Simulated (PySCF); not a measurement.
# [Dy(CH3)3]−: from a saddle point downhill

PySCF 2.14.0, RKS PBE0, Dy lcecp-0-SVP with ECP56, C def2-SVP, H def2-SVP; non-relativistic Hamiltonian with scalar-relativistic core potentials where named; density fitting; no spin-orbit coupling. Relaxed within the symmetry of its start, the geometry (C3h) is

```xyz
13

Dy    0.0000    0.0000    0.0000
C     2.6703   -0.0047    0.0000
H     3.1205    0.5103   -0.8786
H     3.1205    0.5103    0.8786
H     3.1281   -1.0190    0.0000
C    -1.3310    2.3149    0.0000
H    -2.0022    2.4473   -0.8786
H    -2.0022    2.4473    0.8786
H    -0.6816    3.2185    0.0000
C    -1.3393   -2.3102    0.0000
H    -1.1183   -2.9576   -0.8786
H    -1.1183   -2.9576    0.8786
H    -2.4465   -2.1995    0.0000
```

and its lowest harmonic modes are -55, -53, -53, 47, 65, 65 cm⁻¹ (negative: unstable). It was moved along the lowest mode and relaxed again, within the group C3 that the move left.

**Question.** Where does it end, and how much lower?

**Answer.** In C3, 0.000 eV lower, after 4 steps:
```xyz
13

Dy    0.0000    0.0000   -0.0066
C     2.6711   -0.0040    0.0030
H     3.1314    0.7014   -0.7249
H     3.1088    0.2903    0.9841
H     3.1308   -0.9916   -0.2249
C    -1.3321    2.3153    0.0030
H    -2.1731    2.3612   -0.7249
H    -1.8058    2.5472    0.9841
H    -0.7067    3.2072   -0.2249
C    -1.3391   -2.3112    0.0030
H    -0.9583   -3.0626   -0.7249
H    -1.3030   -2.8375    0.9841
H    -2.4241   -2.2156   -0.2249
```

**Question.** How do the contacts change?

**Answer.** 
```csv
contact,saddle (Å),end (Å)
Dy1–C2 (CH3),2.670,2.671
Dy1–C6 (CH3),2.670,2.671
Dy1–C10 (CH3),2.670,2.671
```


**Question.** Is the end a minimum?

**Answer.** Probably not: 3 of the modes stay unstable (below −25 cm⁻¹), though so soft as to be near the noise; lowest modes -37, -37, -37, 48, 66, 66 cm⁻¹.

An lcecp potential fixes the number of 4f electrons, so in runs with it no electron can move into or out of that shell; real Dy(II) is rare or takes another configuration.

State: singlet in the valence, with the 4f electrons in the core potential.

Cost: 4 timed runs behind this (inputs of 13 atoms) took 50 s to 3.5 min of wall time each, on 2 threads of Arm Neoverse V1. The hosts were shared, so the times are rough.
